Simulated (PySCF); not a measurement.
O4W, charge -2, quintet, at a GFN2-xTB geometry of the parent state (such geometries of metal compounds can be far from the true shape) (another spin typed on purpose, not shown lowest) (core potentials on W) (in this run its highest filled SCF level lies above zero, so its values depend strongly on the basis, on diffuse functions most of all); DF-R2SCAN/def2-TZVP (PySCF).

Input for PySCF:
```python
from pyscf import gto, scf, dft

mol = gto.Mole()
mol.atom = '''
    W     0.00000000   -0.00000000   -0.00000000
    O     1.22151270    0.75059407   -1.05310996
    O     0.81207991   -0.92511978    1.28421374
    O    -1.02182507   -1.09275821   -0.96243355
    O    -1.01176754    1.26728392    0.73132977
'''
mol.basis = 'def2-tzvp'
mol.ecp = {'W': 'def2-tzvp'}
mol.charge = -2
mol.spin = 4
mol.verbose = 4
mol.build()

mf = dft.UKS(mol)
mf.xc = 'r2scan'
mf = mf.density_fit(auxbasis='def2-universal-jkfit')
mf.kernel()
```

**Question.** Write the output that PySCF gives for this input, abridged.

**Answer.** 
```
PySCF version 2.14.0

[INPUT] verbose = 4
[INPUT] num. atoms = 5
[INPUT] num. electrons = 48
[INPUT] charge = -2
[INPUT] spin (= nelec alpha-beta = 2S) = 4
[INPUT] symmetry False subgroup None
[INPUT] Mole.unit = angstrom
[INPUT] Symbol           X                Y                Z      unit          X                Y                Z       unit  Magmom
[INPUT]  1 W      0.000000000000   0.000000000000   0.000000000000 AA    0.000000000000   0.000000000000   0.000000000000 Bohr   0.0
[INPUT]  2 O      1.221512700000   0.750594070000  -1.053109960000 AA    2.308324460678   1.418417223023  -1.990089403452 Bohr   0.0
[INPUT]  3 O      0.812079910000  -0.925119780000   1.284213740000 AA    1.534608621161  -1.748223016618   2.426812254003 Bohr   0.0
[INPUT]  4 O     -1.021825070000  -1.092758210000  -0.962433550000 AA   -1.930969529515  -2.065013737270  -1.818735822593 Bohr   0.0
[INPUT]  5 O     -1.011767540000   1.267283920000   0.731329770000 AA   -1.911963552325   2.394819530865   1.382012972041 Bohr   0.0

nuclear repulsion = 203.218650794036
number of shells = 58
number of NR pGTOs = 250
number of NR cGTOs = 164
basis = def2-tzvp
ecp = {'W': 'def2-tzvp'}

******** <class 'pyscf.df.df_jk.DFUKS'> ********
method = DFUKS
initial guess = minao
damping factor = 0
level_shift factor = 0
DIIS = <class 'pyscf.scf.diis.CDIIS'>
diis_start_cycle = 1
diis_space = 8
diis_damp = 0
SCF conv_tol = 1e-09
SCF conv_tol_grad = None
SCF max_cycles = 50
direct_scf = False
number electrons alpha = 26  beta = 22
XC library pyscf.dft.libxc version 7.1.2
    S. Lehtola, C. Steigemann, M. J. T. Oliveira, and M. A. L. Marques,  SoftwareX 7, 1–5 (2018)
XC functionals = r2scan
    J. W. Furness, A. D. Kaplan, J. Ning, J. P. Perdew, and J. Sun,  J. Phys. Chem. Lett. 11, 8208–8215 (2020)
    J. W. Furness, A. D. Kaplan, J. Ning, J. P. Perdew, and J. Sun,  J. Phys. Chem. Lett. 11, 9248–9248 (2020)
    J. W. Furness, A. D. Kaplan, J. Ning, J. P. Perdew, and J. Sun,  J. Phys. Chem. Lett. 11, 8208–8215 (2020)
    J. W. Furness, A. D. Kaplan, J. Ning, J. P. Perdew, and J. Sun,  J. Phys. Chem. Lett. 11, 9248–9248 (2020)
radial grids:
    Treutler-Ahlrichs [JCP 102, 346 (1995); DOI:10.1063/1.469408] (M4) radial grids

becke partition: Becke, JCP 88, 2547 (1988); DOI:10.1063/1.454033
pruning grids: <function nwchem_prune>
grids dens level: 3
symmetrized grids: False
atomic radii adjust function: <function treutler_atomic_radii_adjust>
small_rho_cutoff = 0
Set gradient conv threshold to 3.16228e-05
tot grids = 80640
init E= -347.344114301503

cycle= 1 E= -367.209385893612  delta_E= -19.9  |g|= 1.18  |ddm|= 6.32

cycle= 2 E= -364.168467473858  delta_E= 3.04  |g|= 2.71  |ddm|= 9.75

cycle= 3 E= -366.607628351308  delta_E= -2.44  |g|= 1.47  |ddm|= 8.17

cycle= 4 E= -367.502688114187  delta_E= -0.895  |g|= 0.793  |ddm|= 2.57

cycle= 5 E= -367.316807849207  delta_E= 0.186  |g|= 1.02  |ddm|= 1.86

cycle= 6 E= -367.526275813232  delta_E= -0.209  |g|= 0.773  |ddm|=  1.4

cycle= 7 E= -367.664913551386  delta_E= -0.139  |g|= 0.573  |ddm|= 1.27

cycle= 8 E= -367.811435454748  delta_E= -0.147  |g|= 0.161  |ddm|= 0.803

cycle= 9 E= -367.824877945231  delta_E= -0.0134  |g|= 0.0585  |ddm|= 0.28

cycle= 10 E= -367.826566349353  delta_E= -0.00169  |g|= 0.0576  |ddm|= 0.161

cycle= 11 E= -367.828126113469  delta_E= -0.00156  |g|= 0.032  |ddm|= 0.0993

cycle= 12 E= -367.829190254531  delta_E= -0.00106  |g|= 0.0226  |ddm|= 0.143

cycle= 13 E= -367.829421815133  delta_E= -0.000232  |g|= 0.0205  |ddm|= 0.0465

cycle= 14 E= -367.829692620724  delta_E= -0.000271  |g|= 0.0166  |ddm|= 0.0461

cycle= 15 E= -367.829863288107  delta_E= -0.000171  |g|= 0.0176  |ddm|= 0.078

cycle= 16 E= -367.830155505833  delta_E= -0.000292  |g|= 0.00689  |ddm|= 0.074

cycle= 17 E= -367.83023343283  delta_E= -7.79e-05  |g|= 0.00475  |ddm|= 0.0639

cycle= 18 E= -367.830263218909  delta_E= -2.98e-05  |g|= 0.00526  |ddm|= 0.0298

cycle= 19 E= -367.830272373845  delta_E= -9.15e-06  |g|= 0.00529  |ddm|= 0.0225

cycle= 20 E= -367.830299515839  delta_E= -2.71e-05  |g|= 0.00215  |ddm|= 0.0314

cycle= 21 E= -367.830308561129  delta_E= -9.05e-06  |g|= 0.00174  |ddm|= 0.0182

cycle= 22 E= -367.830316463938  delta_E= -7.9e-06  |g|= 0.00128  |ddm|= 0.0211

cycle= 23 E= -367.830324141132  delta_E= -7.68e-06  |g|= 0.00106  |ddm|= 0.0223

cycle= 24 E= -367.830328246973  delta_E= -4.11e-06  |g|= 0.00081  |ddm|= 0.0138

cycle= 25 E= -367.8303334183  delta_E= -5.17e-06  |g|= 0.0013  |ddm|= 0.0266

cycle= 26 E= -367.830337511719  delta_E= -4.09e-06  |g|= 0.000617  |ddm|= 0.022

cycle= 27 E= -367.83033993323  delta_E= -2.42e-06  |g|= 0.000512  |ddm|= 0.0271

cycle= 28 E= -367.830340173026  delta_E= -2.4e-07  |g|= 0.000279  |ddm|= 0.0028

cycle= 29 E= -367.830340370949  delta_E= -1.98e-07  |g|= 0.000212  |ddm|= 0.00448

cycle= 30 E= -367.830340499897  delta_E= -1.29e-07  |g|= 0.000225  |ddm|= 0.00415

cycle= 31 E= -367.830340590598  delta_E= -9.07e-08  |g|= 0.000164  |ddm|= 0.00433

cycle= 32 E= -367.830340625078  delta_E= -3.45e-08  |g|= 0.000121  |ddm|= 0.00168

cycle= 33 E= -367.83034064566  delta_E= -2.06e-08  |g|= 7.02e-05  |ddm|= 0.0014

cycle= 34 E= -367.830340635156  delta_E= 1.05e-08  |g|= 0.000117  |ddm|= 0.00121

cycle= 35 E= -367.830340654259  delta_E= -1.91e-08  |g|= 3.47e-05  |ddm|= 0.00226

cycle= 36 E= -367.830340655417  delta_E= -1.16e-09  |g|= 3.14e-05  |ddm|= 0.000215

cycle= 37 E= -367.830340657295  delta_E= -1.88e-09  |g|= 1.64e-05  |ddm|= 0.000722

cycle= 38 E= -367.830340657053  delta_E= 2.42e-10  |g|= 1.14e-05  |ddm|= 0.000237

Extra cycle  E= -367.830340654904  delta_E= 2.15e-09  |g|= 7.06e-05  |ddm|= 0.000108
converged SCF energy = -367.830340654904  <S^2> = 6.0226283  2S+1 = 5.0090431
```
